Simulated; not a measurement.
CdMe(SeMe) (C2H6CdSe). The state is a triplet with charge 0. Geometry PBE-D4/def2-SVP, that of the neutral singlet.

```xyz
10

Cd   -0.727    0.205   -0.624
C    -2.440    1.178    0.175
H    -2.162    2.174    0.570
H    -2.873    0.571    0.995
H    -3.203    1.305   -0.618
Se    1.264   -0.934   -1.591
C     2.364   -1.092    0.055
H     2.612   -0.100    0.475
H     3.301   -1.592   -0.255
H     1.864   -1.716    0.818
```

In the def2 sets Cd takes a core potential; there is no spin–orbit coupling. At PBE0-D4/def2-TZVP a singlet of charge 0 lies 3.92 eV below the triplet at the same geometry.

Question: Estimate the α-spin orbital energies around the gap (eV) with PBE-D4/def2-TZVP, r2SCAN-D4/def2-TZVP, PBE0-D4/def2-TZVP.

Answer: 
```json
{"orbital": "HOMO−5", "PBE-D4/def2-TZVP": "-9.19", "r2SCAN-D4/def2-TZVP": "-9.54", "PBE0-D4/def2-TZVP": "-10.64"}
{"orbital": "HOMO−4", "PBE-D4/def2-TZVP": "-9.06", "r2SCAN-D4/def2-TZVP": "-9.40", "PBE0-D4/def2-TZVP": "-10.49"}
{"orbital": "HOMO−3", "PBE-D4/def2-TZVP": "-7.84", "r2SCAN-D4/def2-TZVP": "-8.11", "PBE0-D4/def2-TZVP": "-9.05"}
{"orbital": "HOMO−2", "PBE-D4/def2-TZVP": "-7.43", "r2SCAN-D4/def2-TZVP": "-7.91", "PBE0-D4/def2-TZVP": "-8.79"}
{"orbital": "HOMO−1", "PBE-D4/def2-TZVP": "-6.54", "r2SCAN-D4/def2-TZVP": "-6.73", "PBE0-D4/def2-TZVP": "-7.57"}
{"orbital": "HOMO", "PBE-D4/def2-TZVP": "-1.98", "r2SCAN-D4/def2-TZVP": "-2.12", "PBE0-D4/def2-TZVP": "-2.57"}
{"orbital": "LUMO", "PBE-D4/def2-TZVP": "-1.77", "r2SCAN-D4/def2-TZVP": "-1.65", "PBE0-D4/def2-TZVP": "-1.03"}
{"orbital": "LUMO+1", "PBE-D4/def2-TZVP": "-1.15", "r2SCAN-D4/def2-TZVP": "-0.93", "PBE0-D4/def2-TZVP": "-0.49"}
{"orbital": "LUMO+2", "PBE-D4/def2-TZVP": "-0.45", "r2SCAN-D4/def2-TZVP": "-0.38", "PBE0-D4/def2-TZVP": "0.20"}
{"orbital": "LUMO+3", "PBE-D4/def2-TZVP": "0.65", "r2SCAN-D4/def2-TZVP": "1.24", "PBE0-D4/def2-TZVP": "1.38"}
{"orbital": "LUMO+4", "PBE-D4/def2-TZVP": "1.14", "r2SCAN-D4/def2-TZVP": "1.69", "PBE0-D4/def2-TZVP": "1.96"}
{"orbital": "LUMO+5", "PBE-D4/def2-TZVP": "1.77", "r2SCAN-D4/def2-TZVP": "2.36", "PBE0-D4/def2-TZVP": "2.59"}
{"orbital": "β HOMO", "PBE-D4/def2-TZVP": "-6.36", "r2SCAN-D4/def2-TZVP": "-6.59", "PBE0-D4/def2-TZVP": "-7.39"}
{"orbital": "β LUMO", "PBE-D4/def2-TZVP": "-5.86", "r2SCAN-D4/def2-TZVP": "-5.56", "PBE0-D4/def2-TZVP": "-4.84"}
```

Wall-clock times with 10 atoms in the input: PBE-D4/def2-TZVP single point, 9 s; PBE0-D4/def2-TZVP single point, 17 s; r2SCAN-D4/def2-TZVP single point, 17 s. They ran on 4 threads of Intel Xeon at 2.5 GHz. Launch command: `dft run in.yaml --threads 4 --pin off --events-out ev --progress --plain --max-ram 3916MiB`. The times give a sense of scale, and aren't a controlled comparison. The hosts were shared, so the times are rough. The program was a development build.
